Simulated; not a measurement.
Consider the redistribution: `OB[NH][GaH2]` + `[AlH2][BH]Cl` → `Cl[BH][GaH2]` + `OB[NH][AlH2]`.

Gas-phase electronic energies from the program, PBE0-D4/def2-TZVP geometries. CCSD(T)/CBS adds triple-zeta CCSD(T) − MP2 to the extrapolated MP2 energy (def2 sets, frozen cores). For Ga outer-core shells are correlated without core-valence functions, which leaves a few kJ/mol of doubt a bond. Scalar relativity is left out up to krypton. Each species was taken in one conformer, which may not be the lowest. Close contacts that the SMILES don't draw, and that count in the energies: Ga···O 2.21 Å in `OB[NH][GaH2]`.

`OB[NH][GaH2]`:

```xyz
9

O    -1.133   -0.011    0.479
B    -0.184    1.047    0.467
N     0.941    0.591   -0.182
Ga    0.389   -1.194   -0.609
H    -1.988    0.110    0.888
H    -0.436    2.104    0.967
H     1.777    1.121   -0.342
H     0.831   -2.332    0.373
H    -0.198   -1.437   -2.041
```

`[AlH2][BH]Cl`:

Z-matrix (Å, degrees):
```
Al
B 1 2.129
H 1 1.591 2 120.5
H 1 1.591 2 120.6 3 -178.0
Cl 2 1.756 1 117.3 3 88.7
H 2 1.197 1 129.0 3 -91.3
```

`Cl[BH][GaH2]`:

```xyz
6

Cl    2.269   -0.700   -0.225
B     0.819   -0.231    0.635
Ga   -0.891    0.258   -0.453
H     0.924   -0.227    1.826
H    -1.952   -0.832   -0.853
H    -1.169    1.731   -0.931
```

`OB[NH][AlH2]`:

Cartesian coordinates in Å:
```
O -1.624 0.783 0.654
B -0.304 1.126 0.663
N 0.716 0.316 0.077
Al 0.542 -1.252 -0.765
H -1.814 -0.054 0.218
H -0.030 2.163 1.198
H 1.641 0.712 0.169
H 1.814 -1.986 -1.345
H -0.940 -1.809 -0.870
```

```tsv
species	HF/def2-QZVPP energy (Eh)
`OB[NH][GaH2]`	-2080.37035
`[AlH2][BH]Cl`	-727.89209
`Cl[BH][GaH2]`	-2409.25129
`OB[NH][AlH2]`	-399.03552
```

(1) Work out ΔE.

Largest T1 diagnostic among the species: 0.014.

Answers

(1) ΔE = (-2409.25129) + (-399.03552) − (-2080.37035) − (-727.89209) = -0.02437 Eh = -64.0 kJ/mol. CCSD(T)/CBS gives -61.8 kJ/mol.

From PBE to PBE0 (25 % exact exchange), in def2-TZVPP and without D4, ΔE moves by +3.6 kJ/mol. Leaving LDA and LC-ωPBE aside and taking each functional with its dispersion term where it has one, the values, not all of them listed here, spread over 13.9 kJ/mol, from BLYP-D4 to PBE-QIDH. LDA lies +7.7 kJ/mol from PBE without D4. At CCSD(T), def2-SVP lies +12.6 kJ/mol from the extrapolated value and def2-TZVPP +4.0 kJ/mol.

Wall-clock times of runs on species here (6 to 9 atoms): BLYP-D4/def2-TZVPP single point (4 runs), 1.6 to 3 s each; CCSD(T)/def2-SVP single point (4 runs), 0.75 to 6.5 s each; PBE0-D4/def2-TZVPP single point (4 runs), 2.4 to 4 s each; MP2/def2-QZVPP single point (4 runs), 8.5 to 26 s each; CCSD(T)/def2-TZVPP single point (4 runs), 15 s to 2.2 min each; PBE0-D4/def2-TZVP vibrational analysis (4 runs), 46 s to 2.4 min each. They ran on 2 threads of Arm Neoverse V1 or Arm Neoverse V2. The hosts were shared, so the times are rough. The program was a development build.
